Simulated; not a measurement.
PBE exchange is replaced step by step with exact exchange (0 % is PBE, 25 % PBE0; no dispersion term), basis def2-TZVP. System: the cluster Li6H7 (the lowest doublet isomer of a short search). Charge 0, multiplicity 2. Geometry: PBE0-D4/def2-TZVP, each spin state at its own.

The relaxed quartet has other bonds than the doublet, so its gap is one between isomers.

Geometry of the doublet:

```
atom    x (Å)    y (Å)    z (Å)
 Li1   0.3838  -0.0953   1.7441
 Li2   2.3164  -0.5326   0.0004
 Li3  -0.1280  -0.3199  -2.6407
 Li4   0.3832   1.0713  -0.5465
 Li5  -0.1694  -1.7017  -0.4873
 Li6  -1.9244   0.0765  -1.0245
  H7   1.5826   0.8774   0.8262
  H8  -0.3969   1.0674   3.2322
  H9  -0.8558  -0.1174   0.4377
 H10   1.1661  -0.5664  -1.3853
 H11  -0.2025   0.4582   3.6294
 H12  -0.8198   1.1944  -1.9270
 H13  -1.3354  -1.4120  -1.8589
```

In the doublet, H8 and H11 lie 0.75 Å apart (atoms count from 1), so H2 has formed as a molecule. In the quartet, H8 and H11 lie 0.75 Å apart, H7 and H10 lie 0.91 Å apart (atoms count from 1), so H2 has formed as a molecule. The structure comes from a short search, and lower isomers may exist.

HOMO and LUMO are taken over both spins.

```json
{"exact exchange (%)": "0", "HOMO (eV)": "-2.51", "LUMO (eV)": "-1.43", "gap (eV)": "1.09", "⟨S²⟩": "0.751", "quartet − doublet (kJ/mol)": "278.4"}
{"exact exchange (%)": "5", "HOMO (eV)": "-2.63", "LUMO (eV)": "-1.30", "gap (eV)": "1.33", "⟨S²⟩": "0.751", "quartet − doublet (kJ/mol)": "280.6"}
{"exact exchange (%)": "10", "HOMO (eV)": "-2.75", "LUMO (eV)": "-1.17", "gap (eV)": "1.58", "⟨S²⟩": "0.751", "quartet − doublet (kJ/mol)": "282.9"}
{"exact exchange (%)": "25", "HOMO (eV)": "-3.10", "LUMO (eV)": "-0.79", "gap (eV)": "2.31", "⟨S²⟩": "0.751", "quartet − doublet (kJ/mol)": "289.7"}
{"exact exchange (%)": "35", "HOMO (eV)": "-3.34", "LUMO (eV)": "-0.55", "gap (eV)": "2.79", "⟨S²⟩": "0.751", "quartet − doublet (kJ/mol)": "294.2"}
{"exact exchange (%)": "50", "HOMO (eV)": "-3.71", "LUMO (eV)": "-0.21", "gap (eV)": "3.50", "⟨S²⟩": "0.750", "quartet − doublet (kJ/mol)": "301.0"}
```

Q: Fit a straight line to the column «quartet − doublet (kJ/mol)» against the share of exact exchange and predict its value at 15 %.

A: With x = exact exchange (%) and y = quartet − doublet (kJ/mol): mean x = 20.83, mean y = 287.8; Σ(x − x̄)(y − ȳ) = 846.5, Σ(x − x̄)² = 1871; slope b = 0.4524, intercept a = ȳ − b·x̄ = 278.4. The residuals of the fitted rows reach 0.1. At x = 15 the line gives 278.4 + (0.4524 × 15) = 285.2; the run gave 285.1, 0.1 less than the line.

Cost: 14 timed runs behind this (inputs of 13 atoms) took 2.6 to 4.6 s of wall time each (median 2.9 s), on 2 threads of Arm Neoverse V2. Launch command: `dft run in.yaml --threads 2 --pin off --events-out ev --progress --plain --max-ram 4352MiB`. The hosts were shared, and the program was a development build.
